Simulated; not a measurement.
Consider the redistribution: `C[SiH]([AlH2])O[SiH3]` + `O[SiH2]S` → `O[SiH2][AlH2]` + `C[SiH](S)O[SiH3]`.

Computed with an electronic-structure code on PBE0-D4/def2-TZVP structures; ΔE is electronic, products minus reactants. CCSD(T)/CBS is the MP2 limit (def2-TZVPP, def2-QZVPP) plus CCSD(T) − MP2 in def2-TZVPP, frozen cores. One conformer a species, not always the lowest.

`C[SiH]([AlH2])O[SiH3]`:

Z-matrix (Å, degrees):
```
C
Si 1 1.874
H 1 1.092 2 111.6
H 1 1.094 2 110.2 3 -120.0
H 1 1.093 2 110.7 3 120.5
Al 2 2.469 1 113.7 3 61.4
O 2 1.654 1 109.4 3 -61.4
H 2 1.501 1 106.9 3 -177.8
H 6 1.590 2 122.2 1 -131.7
H 6 1.593 2 119.6 1 49.1
Si 7 1.632 2 143.0 1 -78.5
H 11 1.488 7 110.6 2 71.6
H 11 1.484 7 108.5 2 -168.7
H 11 1.488 7 110.5 2 -48.6
```

`O[SiH2]S`:

Cartesian coordinates in Å:
```
O -0.778 1.277 0.147
Si 0.431 0.174 0.275
S 0.129 -1.560 -0.930
H -1.032 1.549 -0.737
H 1.733 0.694 -0.211
H 0.475 -0.163 1.713
H -0.959 -1.971 -0.258
```

`O[SiH2][AlH2]`:

Cartesian coordinates in Å:
```
O 0.684 -0.073 -1.728
Si -0.500 0.081 -0.574
Al 0.524 -0.100 1.655
H 0.408 -0.020 -2.644
H -1.222 1.384 -0.735
H -1.559 -0.962 -0.768
H -0.414 0.033 2.933
H 2.079 -0.344 1.861
```

`C[SiH](S)O[SiH3]`:

Cartesian coordinates in Å:
```
C -0.892 1.421 -1.251
Si 0.179 0.940 0.183
S 2.138 0.601 -0.612
O -0.399 -0.404 0.917
Si -0.198 -2.032 0.894
H -1.925 1.551 -0.920
H -0.550 2.360 -1.693
H -0.876 0.650 -2.025
H 0.243 1.993 1.224
H 2.726 0.503 0.592
H -0.320 -2.558 -0.491
H 1.134 -2.399 1.438
H -1.260 -2.624 1.743
```

```csv
level,ΔE (eV)
HF/def2-QZVPP,-0.07
MP2/def2-QZVPP,-0.09
```

Task: What does CCSD(T)/CBS give? (Estimate.)

Result: the program gave: -0.09 eV. The listed levels differ from it by 0.02, 0.00 eV.

Largest T1 diagnostic among the species: 0.012.

The D4 term adds −0.03 eV with B3LYP and −0.02 eV with PBE0; it sums over pairs of atoms, weighted by their polarisabilities, and B3LYP, whose exchange is more repulsive, gets the larger term.

B3LYP here is the variant with VWN-RPA as its local correlation; programs differ in this.

CCSD(T)/CBS has its own doubt, a few kJ/mol and more with outer-core shells, so smaller differences from it don't rank the levels.

Wall-clock times of runs on species here (7 to 14 atoms): PBE0-D4/def2-TZVPP single point (4 runs), 4 to 6.5 s each on 2 to 4 threads; MP2/def2-QZVPP single point (4 runs), 21 to 42 s each on 2 to 4 threads; PBE0-D4/def2-TZVP relaxation (4 runs), 29 s to 6.5 min each on 2 to 4 threads; PBE0-D4/def2-TZVP vibrational analysis (2 runs), 1.9 min each on 2 threads; CCSD(T)/def2-TZVPP single point (4 runs), 46 s to 13 min each on 2 to 4 threads. They ran on various AMD EPYC and Arm Neoverse processors. The hosts were shared with other jobs. The program was a development build.
